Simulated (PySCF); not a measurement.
## Field gradients at the hydrogen positions

CH9ClO2Si3.
Numbering: `[CH3:1][Si@@H:2]([O:3][SiH3:4])[O:5][SiH2:6][Cl:7]` (hydrogens: H8, H9, H10 on C1; H11 on Si2; H12, H13, H14 on Si4; H15, H16 on Si6)

Geometry (GFN2-xTB, Å), atoms numbered from 1 in this order:
```xyz
16
CH9ClO2Si3 angstrom
C     -0.3031    2.3583   -0.3943
Si     0.0713    0.6401   -1.0826
O      1.3954    0.0519   -0.3643
Si     2.1584   -1.0424    0.5604
O     -1.1911   -0.3475   -0.7755
Si    -1.9197   -1.4299    0.1668
Cl    -2.0899   -0.7102    2.0263
H      0.5172    3.0433   -0.5834
H     -1.1947    2.7744   -0.8532
H     -0.4685    2.3268    0.6804
H      0.2676    0.5138   -2.5183
H      3.4868   -0.4602    0.7254
H      2.1832   -2.3103   -0.1719
H      1.4409   -1.1849    1.8271
H     -3.2397   -1.5660   -0.4296
H     -1.1217   -2.6481    0.2170
```

Level: PBE0/pcSseg-1 (PySCF, non-relativistic); Q(2H) = 0.00286 b; rigid geometry, the same for H and D, with no vibrational averaging.

**Question.** Give the electric field gradient Vzz (the principal value of largest size), its asymmetry and the 2H coupling at each hydrogen.

**Answer.** 
```
atom  bonded to  bond length (Å)  Vzz (au)     η  χzz (kHz)
  H8         C1            1.085    0.3261  0.01        219
  H9         C1            1.086    0.3253  0.01        219
 H10         C1            1.088    0.3209  0.01        216
 H11        Si2            1.455    0.1643  0.01        110
 H12        Si4            1.460    0.1625  0.02        109
 H13        Si4            1.464    0.1585  0.03        106
 H14        Si4            1.463    0.1582  0.04        106
 H15        Si6            1.455    0.1633  0.01        110
 H16        Si6            1.457    0.1609  0.01        108
```

**Question.** Average by the element that carries the hydrogen.

**Answer.** on C: 218 kHz over 3 positions, mean bond length 1.086 Å; on Si: 108 kHz over 6 positions, mean bond length 1.459 Å.

**Question.** How does χzz go with the bond length over the 6 Si–H bonds?

**Answer.** A straight-line fit has a slope of -3.8 kHz for each 0.01 Å, with a correlation coefficient of -0.90, over lengths from 1.455 to 1.464 Å. The longer bonds have the smaller couplings here.

**Question.** A static deuteron (I = 1) shows a doublet split by (3/2)χ, (3/4)χ(1 + η) and (3/4)χ(1 − η) with the field along z, y and x of the gradient. What are these for H10?

**Answer.** With |χ| = 215.6 kHz and η = 0.009: 323, 163 and 160 kHz, to first order and without motion.

One conformer (not necessarily the lowest) at the GFN2-xTB geometry, without solvent, vibrations or thermal averaging. GFN2-xTB bond lengths can be off by several hundredths of an ångström, more for odd bonds, and the gradients follow them. With a basis this small, the couplings can be 20 % off.

The PBE0/pcSseg-1 NMR shielding run behind this (16 atoms in its input) took 60 s of wall time on one thread of Arm Neoverse N1, with a peak memory of 0.86 GiB. The host was shared with other jobs.
